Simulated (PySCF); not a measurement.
## Telling isomers of C3H8N2Si apart by NMR

Theory: GIAO PBE0/pcSseg-1 shieldings, GFN2-xTB structure, in PySCF 2.14.0 with density-fitted response routines (one computed conformer, no solvent, fast rotation and ring inversion assumed for equivalent nuclei, relativity neglected).

δ = σ(ref) − σ, references computed at the same level: TMS for $^{1}$H (σ = 31.72 ppm), $^{13}$C (σ = 186.93 ppm). Where no couplings were computed, multiplicities follow the n + 1 count of equivalent neighbours, and m marks all less simple cases (inequivalent or close neighbours, rings, F or P nearby). Shifts are as computed. Against solution values, carbons near 30 ppm lie about +3 ppm off and those near 130 ppm about +5 ppm. Of 1309 compounds with measured shifts, 239 miss one by over three times the rms of a fit or turn the order of signals round; such compounds aren't used in these exercises. OH and NH positions are gas-phase values without hydrogen bonding to other molecules.

(1) Tabulate the signals of `[H]/N=C/[C@@H]1C[SiH2]N1`, `C=C/C=N/[SiH2]N` and their relative energies.

(2) What is the quickest way to tell [H]/N=C/[C@@H]1C[SiH2]N1 from C=C/C=N/[SiH2]N?

## Answers

(1) 
```tsv
SMILES	carbon types	δC	δH	E rel. (kcal/mol)
[H]/N=C/[C@@H]1C[SiH2]N1	2×CH 1×CH2	180.6, 64.5, 14.3	10.59 (br s, 1H), 8.49 (d, 1H), 5.60 (m, 1H), 5.54 (m, 1H), 4.54 (m, 1H), 1.94 (m, 1H), 1.13 (m, 1H), 1.03 (br s, 1H)	12.8
C=C/C=N/[SiH2]N	2×CH 1×CH2	170.3, 140.7, 132.7	8.84 (d, 1H), 7.11 (m, 1H), 6.61 (m, 1H), 5.80 (m, 1H), 5.45 (s, 2H), 0.16 (br s, 2H)	0.0
```

Energies are electronic energies at PBE0/pcSseg-1 on these geometries, without zero-point or thermal terms, each for the one conformer computed, which needn't be the lowest.

(2) Both give the same number of carbon signals, with the same numbers of each carbon type, so the positions decide. The first has an sp3 CH bonded to N at 64.5 ppm, the second a terminal =CH2 carbon at 132.7 ppm. Their most deshielded carbons lie at 180.6 and 170.3 ppm.

Run times: of two timed runs behind this (PBE0/pcSseg-1 NMR shielding; inputs of 14 atoms), the shorter needed 39 s of wall time and the longer 40 s, on one thread of Arm Neoverse N1. The hosts were shared with other jobs, which can slow a run.
